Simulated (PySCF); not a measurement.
CH8AlAs, neutral, multiplicity 1. Atoms are numbered in the order given.

```xyz
11

Al     0.7820    -1.3830     0.0000
H      1.6027    -1.2326     1.3707
H      1.6027    -1.2326    -1.3707
C     -0.9307    -2.3644     0.0000
H     -0.7328    -3.4509     0.0000
H     -1.5443    -2.1572    -0.8923
H     -1.5443    -2.1572     0.8923
As    -0.0910     1.1177     0.0000
H     -0.9450     1.6396     1.1331
H     -0.9450     1.6396    -1.1331
H      0.9273     2.2332     0.0000
```
Charge 0, spin multiplicity 1.

Coordinates come from a PBE0-D3(BJ)/def2-SVP optimisation.

These are PBE0-D3(BJ)/def2-SVP in PySCF values and carry that method's errors.

Frequencies are harmonic and unscaled.

Computed vibrational spectrum:
```tsv
mode	ν (cm⁻¹)	IR (km/mol)	moving atoms (share of kinetic energy)
1	83	0.2	C 43 %, H 35 %, Al 12 %, As 10 %
2	87	0.1	H 93 %
3	108	0.0	H 98 %
4	189	0.5	H 98 %
5	192	2.8	Al 61 %, As 26 %, H 12 %
6	284	12.2	H 84 %
7	395	20.6	H 94 %
8	477	0.1	H 94 %
9	549	74.6	H 87 %, C 12 %
10	622	62.8	C 43 %, Al 30 %, H 27 %
11	708	486.2	H 79 %, C 12 %, Al 8 %
12	741	77.8	H 76 %, C 19 %
13	769	202.5	H 93 %
14	913	27.5	H 96 %
15	1017	7.8	H 99 %
16	1018	12.8	H 99 %
17	1207	19.9	H 80 %, C 20 %
18	1426	0.4	H 95 %
19	1428	2.6	H 96 %
20	1864	270.6	H 95 %
21	1873	136.3	H 98 %
22	2282	63.7	H 99 %
23	2301	43.3	H 99 %
24	2307	40.8	H 99 %
25	3038	7.2	H 97 %
26	3131	6.9	H 91 %, C 9 %
27	3145	9.4	H 91 %, C 9 %
```
